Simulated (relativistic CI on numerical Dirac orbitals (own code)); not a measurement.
**What each ingredient does to the levels of Lr66+**

Base calculation: Dirac-Coulomb-Breit CI, KLI orbitals optimised for each configuration, model QED (radiative potential, 1s self-energy scaled to tabulated hydrogen-like ionisation energies), unscaled Slater integrals.

CI space (outside the closed core [Ar] 3d10): 4s²4p⁶4d, 4s²4p⁶4f, 4s²4p⁵4d², 4s²4p⁵4d4f, 4s4p⁶4d², 4s4p⁶4d4f, 4s²4p⁶5s, 4s²4p⁶5p, 4p⁶4d³, 4p⁵4d⁴, 4p⁵4d³4f, 4s4p⁶4f², 4s4p⁵4f³, 4p⁶4f³. Double excitations out of closed p, d and f shells are left out; levels of such configurations are missing from the list, as are those of other unlisted configurations, and high levels can miss mixing partners.

Variants: (1) non-relativistic limit; (2) only the first 3 configurations. Shifts of the energy above 4s²4p⁶4d ²D3/2, in eV, for the lowest level and the first level of each name with at least 55 % of one term (blank where a level changes its place among those of its configuration and J or its character, or is not in the variant):

```csv
Level,Base,Δ(1),Δ(2)
4s²4p⁶4d ²D3/2,0.000,0.000,0.000
4s²4p⁶4d ²D5/2,107.856,-107.856,+0.058
4s²4p⁵4d² ⁴D°1/2,266.956,-36.807,-2.090
4s²4p⁵4d² ⁴G°9/2,370.820,-132.900,-1.704
4s²4p⁵4d² ²H°11/2,378.189,,-1.636
4s²4p⁵4d² ²G°9/2,391.196,,-1.962
4s²4p⁵4d² ²P°1/2,420.530,-169.856,-1.944
4s²4p⁶4f ²F°5/2,448.599,-114.053,-2.082
4s²4p⁶4f ²F°7/2,455.393,-120.847,-1.893
4s²4p⁵4d² ⁴G°11/2,478.025,,-1.619
4s²4p⁵4d4f ⁴G5/2,672.269,-137.386,
4s²4p⁵4d4f ⁴D1/2,688.679,-143.703,
```

At this charge energies of transitions that change n are usually good to better than 1 %, and those within a shell (Δn = 0) to a few per cent.

Ionisation energy from the two ground configurations alone: base 4630.13 eV. The NIST ASD value (theoretical) is 4630 eV.

LS names give the leading component of a level, which can be under half, so a name can repeat, a term be missing and a line seem to break the LS rules.

Time and hardware: 3 timed runs behind this took 0.12 to 1.5 s of wall time each, on one thread of Arm Neoverse V2. The hosts were shared with other jobs, which can slow a run.
